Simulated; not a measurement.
CH6AlAsCl2, SMILES `[CH3][Al-]([Cl])([Cl])[AsH3+]` at its PBE0-D4/def2-TZVP geometry, where that method's forces vanish. Total charge 0; spin multiplicity 1.

```xyz
11

C    -0.6958    0.5601   -1.6771
Al   -1.0863   -0.1328    0.0928
Cl   -1.9309    1.1656    1.5462
Cl   -1.6280   -2.1757    0.3056
As    1.3133   -0.3336    1.2176
H    -0.2049    1.5361   -1.6308
H    -0.0579   -0.1209   -2.2472
H    -1.6229    0.6889   -2.2441
H     2.5603    0.0680    0.4708
H     1.5761    0.4331    2.4859
H     1.7770   -1.6888    1.6802
```

Task: What forces (eV/Å) does r2SCAN-D4/def2-TZVPP give on these atoms? (Best estimate.)

Result: Computed: 
```
C1  -0.005 -0.017  0.044
Al2  0.017  0.006 -0.011
Cl3 -0.028  0.033  0.019
Cl4 -0.022 -0.041 -0.008
As5  0.015  0.003 -0.005
H6  -0.009 -0.014 -0.027
H7  -0.012  0.027 -0.012
H8   0.022  0.006 -0.010
H9  -0.008 -0.015  0.040
H10  0.018 -0.028 -0.028
H11  0.011  0.041 -0.002
```

Wall times of runs on this molecule (11 atoms): PBE0-D4/def2-TZVPP single point, 6 s; PBE0-D4/def2-TZVP vibrational analysis, 4.9 min. They ran on 4 threads of Arm Neoverse V2. The hosts were shared, so the times are rough. The program was a development build.
